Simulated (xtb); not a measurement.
xtb input (GFN-FF):

```bash
xtb mol.xyz --gfnff --opt tight --chrg 0 --uhf 2
```
mol.xyz:
```
4

Ru    -0.00885285    -0.01381596     0.02488760
O      1.47761042    -0.30354551    -0.76717079
O     -0.50879939    -0.79404359     1.43036356
O     -0.92012034     1.17357687    -0.80007459
```

Output:

```
           -------------------------------------------------
          |                Calculation Setup                |
           -------------------------------------------------

          ==================== Thresholds ====================
          CN  :   150.00000
          rep :   500.00000
          disp:  2500.00000
          HB1 :   250.00000
          HB2 :   450.00000

          Pauling EN used:
          Z : 8  EN :  3.44
          Z :44  EN :  2.20
          electric field strengths (au): 0.000

           -------------------------------------------------
          |           Force Field Initialization            |
           -------------------------------------------------

          distances ...
          ----------------------------------------
          generating topology and atomic info file ...
          pair mat ...
          computing topology distances matrix with Floyd-Warshall algo ...
          making topology EEQ charges ...
          #fragments for EEQ constrain: 1
          ----------------------------------------
          generating topology and atomic info file ...
          pair mat ...
          computing topology distances matrix with Floyd-Warshall algo ...
          making topology EEQ charges ...
          #fragments for EEQ constrain: 1
          rings ...
          # BATM   0
          # H in HB   0
          doing iterative Hueckel for 3 subsystem(s) ...

  atom   neighbors  erfCN metchar sp-hybrid imet pi  qest     coordinates
    1  Ru      3    2.79   0.00         2    2    0   0.573   -0.016729   -0.026108    0.047031
    2  O       1    0.98   0.00         2    0    0  -0.191    2.792279   -0.573618   -1.449743
    3  O       1    0.98   0.00         2    0    0  -0.191   -0.961491   -1.500525    2.702995
    4  O       1    0.98   0.00         2    0    0  -0.191   -1.738775    2.217739   -1.511922

          #atoms :   4
          #bonds :   3
          #angl  :   3
          #tors  :   0
          #nmol  :   1
          #optfrag :   1
           -------------------------------------------------
          |                   G F N - F F                   |
          |          A general generic force-field          |
          |                  Version 1.0.3                  |
           -------------------------------------------------
          Number of HB bonds (bound hydrogen)     0
          Number of HB bonds (unbound hydrogen)   0
          Number of XB bonds                      0

 E+G (total)                   0 d,  0 h,  0 min,  0.000 sec
[...]
   gradient norm :     0.0002418 Eh/α   predicted    -0.1534863E-06 ( -41.87%)
   displ. norm   :     0.0010547 α      lambda       -0.6807259E-07
   maximum displ.:     0.0010063 α      in ANC's #2, #4, #6, ...

   *** GEOMETRY OPTIMIZATION CONVERGED AFTER 10 ITERATIONS ***

------------------------------------------------------------------------
 total energy gain   :        -0.0015887 Eh       -0.9969 kcal/mol
 total RMSD          :         0.1508228 a0        0.0798 Å
 total power (kW/mol):        -0.4171087 (step)-1158.3526 (real)
------------------------------------------------------------------------

 ANCopt (total)                0 d,  0 h,  0 min,  0.004 sec
 optimizer setup                ...        0 min,  0.000 sec (  1.413%)
 model hessian                  ...        0 min,  0.000 sec (  1.627%)
 ANC generation                 ...        0 min,  0.000 sec (  1.639%)
 coordinate transformation      ...        0 min,  0.000 sec (  0.695%)
 single point calculation       ...        0 min,  0.000 sec (  4.277%)
 optimization log               ...        0 min,  0.000 sec (  2.891%)
 hessian update                 ...        0 min,  0.003 sec ( 78.552%)
 rational function              ...        0 min,  0.000 sec (  4.211%)

================
 final structure:
================
4
 xtb: 6.7.1 (edcfbbe)
Ru           0.00996405409016        0.01555010759470       -0.02801145051001
O            1.54993606144967       -0.37091676344336       -0.73656798256709
O           -0.50665306898424       -0.79069399588798        1.42432971039972
O           -1.01340920655559        1.20823246173663       -0.77174449732263

 Bond Distances (Angstroems)
 ---------------------------
Ru1-O2=1.7387        Ru1-O3=1.7396        Ru1-O4=1.7387        O2-Ru1=1.7387        O3-Ru1=1.7396        O4-Ru1=1.7387
 Ru O  Rav=1.7390 sigma=0.0004  Rmin=1.7387  Rmax=1.7396     3

 selected bond angles (degree)
 --------------------
O3-Ru1-O2=120.02               O4-Ru1-O2=119.97               O4-Ru1-O3=120.02

 selected dihedral angles (degree)
 ---------------------------------

           -------------------------------------------------
          |                Final Singlepoint                |
           -------------------------------------------------
         :::::::::::::::::::::::::::::::::::::::::::::::::::::
         ::                     SUMMARY                     ::
         :::::::::::::::::::::::::::::::::::::::::::::::::::::
         :: total energy              -0.504450767961 Eh    ::
         :: gradient norm              0.000241806167 Eh/a0 ::
         ::.................................................::
         :: bond energy               -0.261245772238 Eh    ::
         :: angle energy               0.000000004767 Eh    ::
         :: torsion energy             0.000000000000 Eh    ::
         :: repulsion energy           0.010976727848 Eh    ::
         :: electrostat energy        -0.252718229150 Eh    ::
         :: dispersion energy         -0.001463499188 Eh    ::
         :: HB energy                  0.000000000000 Eh    ::
         :: XB energy                  0.000000000000 Eh    ::
         :: bonded atm energy          0.000000000000 Eh    ::
         :: external energy            0.000000000000 Eh    ::
         :: add. restraining           0.000000000000 Eh    ::
         :: total charge              -0.000000000000 e     ::
         :::::::::::::::::::::::::::::::::::::::::::::::::::::

           -------------------------------------------------
          |                Property Printout                |
           -------------------------------------------------

molecular dipole:
                 x           y           z       tot (Debye)
 q only:       -0.000      -0.000       0.001       0.002
           -------------------------------------------------
          |                Geometry Summary                 |
           -------------------------------------------------

      molecular mass/u    :      149.0631549
   center of mass at/Å    :        0.0099621       0.0155470      -0.0280059
  moments of inertia/u·Å² :        0.7252283E+02   0.7262482E+02   0.1451476E+03
rotational constants/cm⁻¹ :        0.2324459E+00   0.2321194E+00   0.1161413E+00

 * 3 selected distances

     #   Z          #   Z                                           value/Å
     1  44 Ru       2   8 O                                       1.7386556 (min)
     1  44 Ru       3   8 O                                       1.7396029 (max)
     1  44 Ru       4   8 O                                       1.7386556

 * 1 distinct bonds (by element types)

   Z      Z             #   av. dist./Å        max./Å        min./Å
   8 O   44 Ru          3     1.7389714     1.7396029     1.7386556

optimized geometry written to: xtbopt.xyz

           -------------------------------------------------
          | TOTAL ENERGY               -0.504450767961 Eh   |
          | GRADIENT NORM               0.000241806167 Eh/α |
           -------------------------------------------------
########################################################################
[WARNING] Runtime exception occurred
-1- gfnff_setup: Could not read topology file.
########################################################################

------------------------------------------------------------------------
------------------------------------------------------------------------
 total:
 SCF:
Note: The following floating-point exceptions are signalling: IEEE_UNDERFLOW_FLAG IEEE_DENORMAL
normal termination of xtb
 ANC optimizer:
```
